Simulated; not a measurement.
Program: an electronic-structure code.

The input (input.yaml):

```yaml
crystal:
  periodic: [false, false, false]
  atoms:
    - { symbol: Ge, position_ang: [0.028944, -0.049379, -0.03997] }
    - { symbol: F, position_ang: [0.003462, -0.005631, 1.670012] }
    - { symbol: Cl, position_ang: [2.024713, 0.004004, -0.712579] }
    - { symbol: F, position_ang: [-0.785488, 1.361403, -0.562466] }
    - { symbol: Cl, position_ang: [-1.015031, -1.750996, -0.712998] }
basis:
  gaussian: { orbitals: def2-SVP }
hamiltonian:
  xc: pbe0
  dispersion: d4
md:
  timestep: -0.5
  n_steps: 25
  ensemble: nvt_nose_hoover
  temperature: 300.0
  initial_velocities: maxwell_boltzmann
  seed: 124489
  nose_hoover: { tau: 100.0, chain_length: 3 }
```

Run as:

```bash
$ dft run input.yaml --threads 2 --pin off --max-ram 3072MiB --backend cpu --events-out ev --progress --plain --runs-dir out
```

Question: Does this input run?

Answer: The program refused the input.

```
Error: invalid value for `md.timestep`: must be finite and > 0; got -0.5 fs
```

The PBE0-D4/def2-SVP dynamics run behind this (5 atoms in its input) lasted 0.02 s of wall time on 2 threads of Intel Xeon 6975P-C (Granite Rapids). The host was shared, so the time is rough. The program was a development build.
